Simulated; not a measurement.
The numbers below are computed, except where a source is named.
Task: These are the eigenvalues of the occupied orbitals of an atom or ion with whole-number occupations (eV). Code: a radial shooting solver on a logarithmic mesh with Libxc functionals. Model: scalar-relativistic Kohn-Sham, r2SCAN, spin-polarised, spherical densities, finite nucleus; meta-GGA in the generalised Kohn-Sham scheme; Fermi nuclear charge, rms radius of each element as measured or else 0.836 A^(1/3) + 0.57 fm.

| orbital | eigenvalue |
|---|---|
| 1s down | -174310.9 |
| 1s up | -174310.9 |
| 2s up | -34905.62 |
| 2s down | -34905.41 |
| 2p up | -26893.05 |
| 2p down | -26892.86 |
| 3s up | -9279.558 |
| 3s down | -9279.536 |
| 3p up | -7124.313 |
| 3p down | -7124.285 |
| 3d up | -5707.777 |
| 3d down | -5707.662 |
| 4s up | -2606.226 |
| 4s down | -2606.098 |
| 4p up | -1906.238 |
| 4p down | -1906.153 |
| 4d up | -1364.168 |
| 4d down | -1364.044 |
| 4f up | -846.2198 |
| 4f down | -846.0873 |
| 5s up | -654.3981 |
| 5s down | -653.9789 |
| 5p up | -425.9906 |
| 5p down | -425.6598 |
| 5d up | -232.1304 |
| 5d down | -231.8666 |
| 6s up | -116.7257 |
| 6s down | -115.3945 |
| 6p up | -59.3582 |
| 6p down | -56.2719 |
| 5f up | -53.7798 |
| 5f down | -53.1521 |
| 7s up | -17.0413 |
| 6d up | -15.7768 |
| 7s down | -14.1998 |

Which element is it, and in what charge state? The configuration may be excited. Open shells, if any, are filled with parallel spins first.

Result: Z = 108, hassium, charge +1: Hs+ in [Rn] 5f14 6d5 7s2. The list shows which subshells hold electrons but not how many an open one holds; the 1s level, -6405.8 hartree, gives Z - s = 113.2 by -(Z - s)^2/2, which with screening and relativity narrows Z to a few neighbours, and the depths of the outer levels then fix element, charge and occupations together.

Cost: the run behind this took 5.5 s of wall time on one thread (processor not recorded).
